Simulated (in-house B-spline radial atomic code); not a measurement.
Checks on a self-consistent run for Ac V (Ac4+), [Ne] 3s1 3p6 3d10 4s2 4p6 4d10 4f14 5s2 5p6 5d10 6s2 6p6. Computed with a B-spline radial code for spherical atoms: Dirac-Hartree-Fock, average of configuration, Fermi nucleus of rms radius 5.66974 fm.

| orbital | q | ε (Eh) | <1/r> | <r²> | small-component weight |
| --- | --- | --- | --- | --- | --- |
| 1s1/2 | 2 | -3957.37403 | 115.583 | 0.000287296 | 0.11786 |
| 2s1/2 | 2 | -740.34807 | 29.0234 | 0.00425557 | 0.027608 |
| 2p1/2 | 2 | -712.64458 | 28.957 | 0.00295508 | 0.027731 |
| 2p3/2 | 4 | -592.88910 | 21.9325 | 0.00411856 | 0.023772 |
| 3s1/2 | 1 | -190.53151 | 10.6209 | 0.0274953 | 0.0094679 |
| 3p1/2 | 2 | -177.32165 | 10.5439 | 0.0246509 | 0.0094482 |
| 3p3/2 | 4 | -149.50243 | 8.69049 | 0.0307493 | 0.0082944 |
| 3d3/2 | 4 | -129.89195 | 8.5784 | 0.0231703 | 0.0081572 |
| 3d5/2 | 6 | -124.17898 | 8.19226 | 0.0247932 | 0.0078619 |
| 4s1/2 | 2 | -50.44543 | 4.58698 | 0.126778 | 0.0034496 |
| 4p1/2 | 2 | -44.83716 | 4.45612 | 0.126903 | 0.0033153 |
| 4p3/2 | 4 | -37.52029 | 3.84006 | 0.153596 | 0.002906 |
| 4d3/2 | 4 | -28.37998 | 3.65656 | 0.153709 | 0.0026942 |
| 4d5/2 | 6 | -27.00130 | 3.52125 | 0.16241 | 0.0025846 |
| 4f5/2 | 6 | -14.94182 | 3.24945 | 0.157355 | 0.0022459 |
| 4f7/2 | 8 | -14.58602 | 3.19811 | 0.161762 | 0.0022004 |
| 5s1/2 | 2 | -12.58050 | 1.98822 | 0.561228 | 0.0010393 |
| 5p1/2 | 2 | -10.32793 | 1.87909 | 0.612871 | 0.00095075 |
| 5p3/2 | 4 | -8.65164 | 1.65924 | 0.738881 | 0.00081742 |
| 5d3/2 | 4 | -5.18160 | 1.44168 | 0.950002 | 0.00064114 |
| 5d5/2 | 6 | -4.92505 | 1.3919 | 1.00649 | 0.00060788 |
| 6s1/2 | 2 | -3.20296 | 0.846802 | 2.69581 | 0.00025423 |
| 6p1/2 | 2 | -2.45240 | 0.768933 | 3.22304 | 0.00021503 |
| 6p3/2 | 4 | -2.13086 | 0.684087 | 3.91636 | 0.00017774 |

Electron-electron repulsion V_ee = 9002.0255 hartree.

Task: What total energy follows from the eigenvalues?

Result: The eigenvalues count the repulsion twice, so E = Σqε - V_ee = -16573.163 - 9002.025 = -25575.189 hartree; the run printed -25575.189.

Task: Does the Dirac virial theorem hold?

Result: For a point nucleus E = -2c²Σq·w, with w the small-component weight. Here Σq·w = 0.68046 and c = 137.0360, so the ratio E/(-2c²Σq·w) is 1.000726; the finite nucleus accounts for the departure from 1.

Task: What diamagnetic shielding (Lamb formula) and susceptibility (Langevin formula) do the radii give?

Result: σ = (α²/3)Σq<1/r> = 733.534/(3·137.036²) = 13021 ppm, and χ = -0.79199×10⁻⁶·Σq<r²> = -38.07×10⁻⁶ cm³/mol with Σq<r²> = 48.068 bohr². Both are non-relativistic formulas without the paramagnetism of open shells; for so heavy an element the full relativistic shielding is larger by tens of per cent and can be twice as large.

The run behind this needed 1.5 s of wall time on one thread (processor not recorded).
